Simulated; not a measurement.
Results of a calculation; reference values are marked as such.
Charge is removed step by step from the 5p level of the curium ion Cm24+, starting from [Xe] 4f14 5d4. Level of theory: scalar-relativistic Kohn-Sham, PBE, spin-unpolarised, spherical densities, finite nucleus; Fermi nuclear charge, rms radius 5.8153 fm (a radial shooting solver on a logarithmic mesh with Libxc functionals).

| removed (e) | E - E(0) (eV) | eigenvalue (eV) | E minus straight line (eV) |
|---|---|---|---|
| 0 | 0.000 | -776.66 | 0.000 |
| 0.1 | 77.768 | -780.11 | -1.556 |
| 0.2 | 155.88 | -783.56 | -2.767 |
| 0.3 | 234.34 | -787.02 | -3.633 |
| 0.4 | 313.14 | -790.47 | -4.153 |
| 0.5 | 392.29 | -793.94 | -4.327 |
| 0.6 | 471.79 | -797.40 | -4.155 |
| 0.7 | 551.63 | -800.87 | -3.637 |
| 0.8 | 631.82 | -804.34 | -2.772 |
| 0.9 | 712.36 | -807.82 | -1.560 |
| 1 | 793.24 | -811.30 | 0.000 |

Removing the whole electron costs 793.24 eV by Delta-SCF, against 776.66 eV from minus the eigenvalue at the starting occupation. Slater's transition state (half an electron removed) gives 793.94 eV. Integrating minus the eigenvalue over the occupation (Janak's theorem) gives 793.95 eV. In this scalar-relativistic scheme the density is built from large components alone, so the theorem holds only approximately. The mean slope of the eigenvalue, de/dn, is 34.6 eV per electron.

Time and hardware: 11 timed runs behind this needed 0.18 to 0.19 s of wall time each (median 0.18 s), on one thread (processor not recorded).
